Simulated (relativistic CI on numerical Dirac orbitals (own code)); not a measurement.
# Magnetism of Md3+, 5f12, in a crystal field

Calculated by Dirac-Coulomb-Breit CI, orbitals from a KLI potential per configuration, QED by a radiative potential, one configuration in a parametric crystal field, unscaled Slater integrals (own radial code). With so little scaling, terms lie 10 to 35 % too far apart, which can change the order of excited levels.

Field parameters in Wybourne normalisation; cubic f-shell fields have B⁴₄ = √(5/14) B⁴₀ and B⁶₄ = −√(7/2) B⁶₀. The field is a parameter set, without covalency.

S is read from ⟨S²⟩ = S(S + 1).

Powder χT (cm³ K mol⁻¹) by Van Vleck's formula, with temperature-independent terms:

```tsv
Field	2 K	5 K	10 K	20 K	50 K	100 K	200 K	300 K
C2v, B20 = 360, B22 = -290, B40 = -800, B42 = 350, B44 = 680, B60 = 570, B62 = 200, B64 = 990, B66 = 540 cm⁻¹	0.333	0.833	1.64	2.85	4.54	5.65	6.45	6.75
C2v, B20 = -910, B22 = 720, B40 = -640, B42 = 90, B44 = -280, B60 = -900, B62 = -610, B64 = -320, B66 = 840 cm⁻¹	0.563	1.41	2.69	4.23	5.59	6.2	6.63	6.82
D3d, B20 = 770, B40 = -1160, B43 = -1670, B60 = 1100, B63 = 10, B66 = -1900 cm⁻¹	0.174	0.435	0.87	1.74	3.77	5.17	6.09	6.46
D4h, B20 = 2280, B40 = -3030, B44 = 2610, B60 = -200, B64 = -900 cm⁻¹	0.206	0.515	1.03	2.05	4.35	5.64	6.23	6.45
Oh, B40 = -2920, B60 = 250 cm⁻¹	1.26	3.01	4.67	5.63	6.11	6.29	6.53	6.7
Oh, B40 = -7100, B60 = 2040 cm⁻¹	0.0572	0.143	0.286	0.572	1.43	2.81	4.64	5.42
```

Question: For C2v, B20 = 360, B22 = -290, B40 = -800, B42 = 350, B44 = 680, B60 = 570, B62 = 200, B64 = 990, B66 = 540 cm⁻¹: what effective moment follows at 300 K?

Answer: μ_eff = √(8χT) = 7.35 μB. The LS value g√(J(J + 1)) of the free ion's 3H_6 level is 7.56 μB.
